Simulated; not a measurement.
The same hydrolysis along the group Mg, Zn, Cd.

Computed with an electronic-structure code on PBE0-D4/def2-TZVP structures; ΔE is electronic, products minus reactants. CCSD(T)/CBS adds triple-zeta CCSD(T) − MP2 to the extrapolated MP2 energy (def2 sets, frozen cores). This one scheme is used for every species. DFT in def2-TZVPP. def2 core potentials past Kr. For Cd, Mg outer-core shells are correlated without core-valence functions, which leaves a few kJ/mol of doubt a bond. Scalar relativity is left out up to krypton. One conformer a species, not always the lowest.

```json
{"reaction": "`C[S][Mg][F]` + H₂O → `C[S][Mg][OH]` + H–F", "ωB97X-V (kJ/mol)": "62", "MP2/CBS(def2) (kJ/mol)": "56", "PBE-D4 (kJ/mol)": "64", "CCSD/CBS(def2) (kJ/mol)": "58"}
{"reaction": "`C[S][Zn][F]` + H₂O → `C[S][Zn][OH]` + H–F", "ωB97X-V (kJ/mol)": "37", "MP2/CBS(def2) (kJ/mol)": "29", "PBE-D4 (kJ/mol)": "33", "CCSD/CBS(def2) (kJ/mol)": "36"}
{"reaction": "`C[S][Cd][F]` + H₂O → `C[S][Cd][OH]` + H–F", "ωB97X-V (kJ/mol)": "39", "MP2/CBS(def2) (kJ/mol)": "26", "PBE-D4 (kJ/mol)": "34", "CCSD/CBS(def2) (kJ/mol)": "35"}
```

(1) Give the CCSD(T)/CBS values in the same order. (An estimate is asked.)

Largest T1 diagnostic: 0.015, for `C[S][Zn][OH]`.

Results:

(1) Computed: 58, 34, 32 kJ/mol.

Wall-clock times of runs on species here (2 to 8 atoms): PBE-D4/def2-TZVPP single point (8 runs), 0.2 to 2.6 s each; CCSD(T)/def2-TZVPP single point (6 runs), 0.25 s to 2.8 min each. They ran on 2 to 4 threads of Arm Neoverse V2 or Intel Xeon Platinum 8488C (where recorded). Some hosts were shared with other jobs. The program was a development build.
